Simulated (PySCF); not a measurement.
Here is a job for PySCF.
```python
from pyscf import gto, scf, solvent

mol = gto.M(
    atom='''
C     1.44538618   -0.75545318    0.15110059
C     0.54928130    0.30714411   -0.12707092
O     0.80445865    1.18727920   -0.94824268
C    -0.75090609    0.30809842    0.66063153
C    -1.67588226   -0.77857191    0.11416081
H     1.23383447   -1.48545118    0.91118282
H     2.41119489   -0.77120502   -0.32326538
H    -0.54594098    0.12537383    1.71682460
H    -1.22109494    1.28607918    0.55487985
H    -2.60737739   -0.79427592    0.67530114
H    -1.90331819   -0.58692520   -0.93180302
H    -1.21024177   -1.75913405    0.18988933
''',
    basis='6-31g',
    spin=1,
    verbose=4,
)

mf = scf.UHF(mol)
mf = mf.ddCOSMO()
mf.with_solvent.eps = 78.3553
mf.kernel()
```

What number of basis functions does HF/6-31G, ddCOSMO(water) in PySCF give?

59

Estimate the nuclear repulsion energy that HF/6-31G, ddCOSMO(water) returns for this input.

168.8607 Eh

What dipole moment does HF/6-31G, ddCOSMO(water) give?

3.87 D

Estimate the HOMO energy that HF/6-31G, ddCOSMO(water) returns for this input.

-11.07 eV

Estimate the Mulliken (on the basis functions themselves) charges in atom order that HF/6-31G, ddCOSMO(water) returns for this input.

C1 -0.32, C2 0.41, O3 -0.54, C4 -0.38, C5 -0.46, H6 0.21, H7 0.20, H8 0.19, H9 0.19, H10 0.17, H11 0.17, H12 0.17

Estimate the total energy that HF/6-31G, ddCOSMO(water) returns for this input.

-230.285957 Ha

These values belong to the state on which the SCF converged, which isn't shown to be the lowest.
